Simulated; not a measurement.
Calculated with an electronic-structure code (gas phase, PBE0-D4/def2-TZVP geometries, no zero-point term in ΔE). CBS: MP2 limit from def2 TZ/QZ plus the TZ coupled-cluster correction, frozen cores. This one scheme is used for every species. DFT in def2-TZVPP. Each species was taken in one conformer, which may not be the lowest.

Reaction (ligand exchange at the Si–C bond): `C[SiH]([AlH2])[SiH3]` + NH₃ → `N[SiH]([AlH2])[SiH3]` + CH₄

| level | ΔE (kJ/mol) |
| --- | --- |
| r2SCAN | -36.4 |
| CCSD/def2-TZVPP | -35.1 |

Problem. What does CCSD(T)/CBS give? (An estimate is asked.)

Solution. The program gave: -34.6 kJ/mol. The listed levels differ from it by -1.8, -0.5 kJ/mol.

Largest T1 diagnostic among the species: 0.013.

In def2-TZVPP, CCSD(T) changes the Hartree–Fock value by +11.3 kJ/mol (the triples alone add +1.3 kJ/mol) and MP2 changes it by +10.7 kJ/mol.

CCSD(T)/CBS has its own doubt, a few kJ/mol and more with outer-core shells, so smaller differences from it don't rank the levels.

Wall-clock times of runs on species here: CCSD(T)/def2-TZVPP single point (4 runs), 0.55 s to 2.1 min each. They ran on 2 to 4 threads of AMD EPYC 7R13 or Arm Neoverse V1 (where recorded). Some shared hosts; development build.
